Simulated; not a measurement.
Values are calculated unless marked as measured or tabulated.
Species: Po8+. Configuration: [Xe] 4f14 5d(3/2: 4, 5/2: 4) (the NIST ground configuration).

Level of theory: Dirac Kohn-Sham, PBE, spin-unpolarised, spherical densities, finite nucleus; Fermi nuclear charge, rms radius 5.5628 fm (a radial shooting solver on a logarithmic mesh with Libxc functionals).

Energy parts (Ry):
part                        energy
total                  -44447.3108
kinetic                 52157.5449
electron-nucleus      -112194.0090
Hartree                 16395.4391
exchange-correlation     -806.2858

Orbitals (lengths in bohr, moments of r in powers of bohr; r(90%) holds 90 % of the orbital's charge):
| orbital | occ. | eigenvalue (Ry) | r(90%) | <r^4> | <r> |
|---|---|---|---|---|---|
| 1s1/2 | 2 | -6846.444 | 0.0285 | 3.139e-07 | 0.01554 |
| 2s1/2 | 2 | -1241.549 | 0.102 | 0.00004450 | 0.06468 |
| 2p1/2 | 2 | -1194.363 | 0.0887 | 0.00002605 | 0.05291 |
| 2p3/2 | 4 | -1013.837 | 0.101 | 0.00004325 | 0.06208 |
| 3s1/2 | 2 | -307.6371 | 0.248 | 0.001599 | 0.1681 |
| 3p1/2 | 2 | -286.1474 | 0.239 | 0.001378 | 0.1587 |
| 3p3/2 | 4 | -245.5843 | 0.263 | 0.001999 | 0.1754 |
| 3d3/2 | 4 | -210.2632 | 0.237 | 0.001300 | 0.1521 |
| 3d5/2 | 6 | -201.6955 | 0.243 | 0.001451 | 0.1571 |
| 4s1/2 | 2 | -77.93296 | 0.530 | 0.03440 | 0.3699 |
| 4p1/2 | 2 | -68.51625 | 0.537 | 0.03597 | 0.3703 |
| 4p3/2 | 4 | -58.44547 | 0.586 | 0.05109 | 0.4050 |
| 4d3/2 | 4 | -43.09920 | 0.606 | 0.05759 | 0.4075 |
| 4d5/2 | 6 | -41.21815 | 0.622 | 0.06380 | 0.4185 |
| 4f5/2 | 6 | -21.25575 | 0.670 | 0.08713 | 0.4248 |
| 4f7/2 | 8 | -20.81436 | 0.679 | 0.09192 | 0.4308 |
| 5s1/2 | 2 | -20.72380 | 1.14 | 0.7341 | 0.8029 |
| 5p1/2 | 2 | -17.36339 | 1.21 | 0.9344 | 0.8471 |
| 5p3/2 | 4 | -15.29006 | 1.32 | 1.328 | 0.9260 |
| 5d3/2 | 4 | -10.39039 | 1.56 | 2.542 | 1.072 |
| 5d5/2 | 4 | -10.09396 | 1.60 | 2.803 | 1.099 |

The highest occupied level is 5d5/2 at -137.34 eV. The electron density at the nucleus is 3.216e+06 e/bohr^3. The density falls to 0.001 e/bohr^3 at r = 2.51 bohr. Summed over all electrons, <r^2> = 24.55 bohr^2, which gives a Langevin (diamagnetic) susceptibility term of -19.4 x 10^-6 cm^3/mol.

Timing: the run behind this took 0.3 s of wall time on one thread (processor not recorded).
